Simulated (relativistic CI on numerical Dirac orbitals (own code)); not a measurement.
**Fl III: what numerical and physical settings do to a radial Dirac CI calculation**

Reference input:

```
atom Fl  Z=114  charge=2  electrons=112
nucleus A=290  rms_radius_fm=6.1036
hamiltonian dirac-coulomb  breit=on  qed=on  c_scale=1
orbitals kli  potential=per-configuration
slater_scale 1
correlation none
mixing on
grid step=0.0125 r_max=107.9
scf mixing=0.4 start=green max_iterations=150 tolerance=2e-08 node_fill=0.05
configurations
  [Rn] 5f14 6d10 7s2
end
```

Computed lowest total energy -49568.65274 Ha, 13 SCF steps. Runs with settings changed; * marks those that are bad on purpose (the QED terms keep the true α when c is scaled):

```csv
Changed,Outcome,Lowest level,ΔE (Ha),First excitation (cm⁻¹),SCF steps,Message
speed of light × 1.25,converged,7s2 1S_0,3260,,12,
nuclear radius 6.7139 fm,converged,7s2 1S_0,22.6,,13,
"speed of light × 0.8, Slater scale 0.5",converged,7s2 1S_0,-10700,,13,orbitals of one symmetry overlap by 5.8e-03
"iteration limit 20, node fill of the KLI weights 0.2, Slater scale 0.6",converged,7s2 1S_0,-0.0403,,15,
nuclear radius 6103.5726 fm *,converged,7s2 1S_0,29400,,12,
end of the grid at 16.18 bohr *,converged,7s2 1S_0,-1.82e-10,,13,
```

With so few configurations and no correlation, terms lie too far apart (by 10 to 50 % near neutrality), their order can be wrong, and levels of other configurations are missing.
